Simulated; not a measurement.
CH$_{7}$ClOSi, singlet: at a first-order saddle point.

Input (in.yaml):

```yaml
crystal:
  periodic: [false, false, false]
  atoms:
    - {symbol: Si, position_ang: [-0.720292, 1.116608, -0.321807]}
    - {symbol: Cl, position_ang: [1.175441, 1.495923, -1.806991]}
    - {symbol: H, position_ang: [-1.485024, 0.737948, -1.528336]}
    - {symbol: H, position_ang: [-1.581066, 0.548499, 0.781062]}
    - {symbol: H, position_ang: [-0.607932, 2.534942, 0.068387]}
    - {symbol: H, position_ang: [1.287967, 0.116717, -0.476620]}
    - {symbol: O, position_ang: [0.598247, -0.039825, 0.239896]}
    - {symbol: C, position_ang: [0.377005, -1.388257, 0.675209]}
    - {symbol: H, position_ang: [0.215420, -2.038567, -0.185002]}
    - {symbol: H, position_ang: [1.247012, -1.708416, 1.245553]}
    - {symbol: H, position_ang: [-0.506779, -1.375674, 1.308748]}
basis:
  gaussian: {orbitals: def2-TZVPP}
hamiltonian: {xc: r2scan, dispersion: d4}
```

Run by:

```bash
dft run in.yaml --threads 4 --pin off --events-out ev --progress --plain --max-ram 9574MiB
```

The run's output:

```
Functional definition: r2SCAN
  name "r2SCAN"
  cite "Furness, Kaplan, Ning, Perdew & Sun, J. Phys. Chem. Lett. 11, 8208 (2020) doi:10.1021/acs.jpclett.0c02405"
  cite "Furness, Kaplan, Ning, Perdew & Sun, J. Phys. Chem. Lett. 11, 9248 (2020) doi:10.1021/acs.jpclett.0c03077"
  parent r2scan
  parameter k0 = 0.174
  parameter k1 = 0.065
  parameter a1 = 4.9479
  exchange = r2scan_x(k0 = k0, k1 = k1, a1 = a1)
  correlation = r2scan_c
1326 factors; their error is unknown
mean field evaluation 1: about -23592.6840 eV, gradient 4.8e1 eV
mean field evaluation 2: about -23588.4413 eV, gradient 6.8e1 eV
mean field evaluation 4: about -23597.2517 eV, gradient 3.7e0 eV
mean field evaluation 8: about -23597.2814 eV, gradient 5.7e-2 eV
mean field evaluation 16: about -23597.2430 eV, gradient 2.0e-4 eV
mean field -23597.24295650 eV, -867.1826838654 hartree, gradient 2.4e-5 eV, S^2 0.000000; 0 other end points of the search recorded, 0 dependent functions left out
reference -23597.24296881 eV, -867.1826843181 hartree; 26, 26 occupied and 218, 218 virtual orbitals, 1326 factors
Total energy: -23597.29716153 eV, -867.1846758636 hartree
```

The run took about 3.7 s on 4 CPU threads of an Arm Neoverse V2 (shared host).
